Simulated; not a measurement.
Results of the Gaussian-basis code of the program.

A structure relaxed at PBE0-D4/def2-TZVP, charge 0, multiplicity 1:

```xyz
14

C    -0.704    0.566   -1.806
O    -0.254    1.010   -0.565
C     0.462    0.002    0.140
C     1.063    0.655    1.376
Al   -0.703   -1.514    0.713
H     0.130    0.284   -2.466
H    -1.268    1.374   -2.272
H    -1.372   -0.310   -1.709
H     1.294   -0.353   -0.493
H     1.679   -0.057    1.931
H     1.697    1.503    1.096
H     0.290    1.038    2.049
H    -0.030   -2.847    1.267
H    -2.284   -1.351    0.739
```

(1) Give its formula and SMILES.

(2) Point group (tolerance 0.08 Å, 0.16 Å for H)?

(3) Summarise the bond lengths by kind.

## Answers

(1) C3H9AlO, `CO[CH](C)[AlH2]`.

(2) C1.

(3) 2 × C–O 1.393 to 1.424 Å; 7 × C–H 1.091 to 1.105 Å; 1 × C–C 1.521 Å; 1 × Al–C 1.996 Å; 2 × Al–H 1.590 to 1.593 Å.

Wall times of runs on this molecule (14 atoms): PBE0-D4/def2-TZVP relaxation, 29 s; PBE0-D4/def2-TZVP vibrational analysis, 2 min. They ran on 4 threads of Intel Xeon Platinum 8581C. The hosts were shared with other jobs. The program was a development build.
